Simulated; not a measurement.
Species: neutral nitrogen. Configuration: 1s1 2s2 2p3 3p1 (not the ground configuration).

Method: Dirac Kohn-Sham, RPBE, spin-unpolarised, spherical densities, finite nucleus; open shells are shared between the two j in proportion to 2j + 1; Fermi nuclear charge, rms radius 2.5582 fm; computed with a radial shooting solver on a logarithmic mesh with Libxc functionals.

Energy parts (hartree):
part                     energy
total                 -39.17086
kinetic                39.05734
electron-nucleus      -92.64857
Hartree                19.30025
exchange-correlation   -4.87988

Orbitals (lengths in bohr, moments of r in powers of bohr; <r^-3> diverges for s and p1/2):
| orbital | occ. | eigenvalue (hartree) | <r^-3> |
|---|---|---|---|
| 1s1/2 | 1 | -16.61357 | - |
| 2s1/2 | 2 | -1.16380 | - |
| 2p1/2 | 1 | -0.73653 | - |
| 2p3/2 | 2 | -0.73510 | 5.721 |
| 3p1/2 | 0.333333 | -0.05290 | - |
| 3p3/2 | 0.666667 | -0.05285 | 0.1690 |

The highest occupied level is 3p3/2 at -1.438 eV. The density falls to 0.001 e/bohr^3 at r = 3.28 bohr. The electron density at the nucleus is 123.2 e/bohr^3. Summed over all electrons, <r^2> = 55.56 bohr^2, which gives a Langevin (diamagnetic) susceptibility term of -44 x 10^-6 cm^3/mol.

Run time: the run behind this took 0.08 s (wall time) on one thread (processor not recorded).
